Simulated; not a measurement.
Results of a calculation; reference values are marked as such.
Species: the berkelium ion Bk94+. Configuration: [He] 2s1.

Code: a radial shooting solver on a logarithmic mesh with Libxc functionals. Model: Dirac Kohn-Sham, BLYP, spin-unpolarised, spherical densities, finite nucleus; Fermi nuclear charge, rms radius 5.82 fm (estimated from 0.836 A^(1/3) + 0.57 fm).

Energy parts (hartree):
total: -12308.5067
kinetic: 17344.0988
electron-nucleus: -29778.4184
Hartree: 216.8405
exchange-correlation: -91.0276

Orbitals (lengths in bohr, moments of r in powers of bohr; <r^-3> diverges for s and p1/2; r(max) is where P^2 peaks; r(90%) holds 90 % of the orbital's charge):
| orbital | occ. | eigenvalue (hartree) | <r^4> | r(90%) | r(max) | <r^-3> | small-component weight |
|---|---|---|---|---|---|---|---|
| 1s1/2 | 2 | -5371.764 | 1.439e-07 | 0.0234 | 0.007344 | - | 1.45e-01 |
| 2s1/2 | 1 | -1372.065 | 0.00001632 | 0.0793 | 0.04361 | - | 3.69e-02 |

The highest occupied level is 2s1/2 at -37336 eV. For comparison, the ionisation energy in NIST's Atomic Spectra Database is 37458 eV (theoretical). In exact Kohn-Sham theory the highest level is minus the ionisation energy, but local and semilocal functionals leave it too shallow, through self-interaction and a potential that decays too fast; potentials with the right tail come closer. Summed over all electrons, <r^2> = 0.003477 bohr^2, which gives a Langevin (diamagnetic) susceptibility term of -0.00275 x 10^-6 cm^3/mol. The density falls to 0.001 e/bohr^3 at r = 0.20 bohr. The electron density at the nucleus is 8.212e+06 e/bohr^3.

Beside tabulated values, note that spin-unpolarised runs miss the spin-polarisation part of the exchange energy of open shells.

Run time: the run behind this took 0.02 s (wall time) on one thread (processor not recorded).
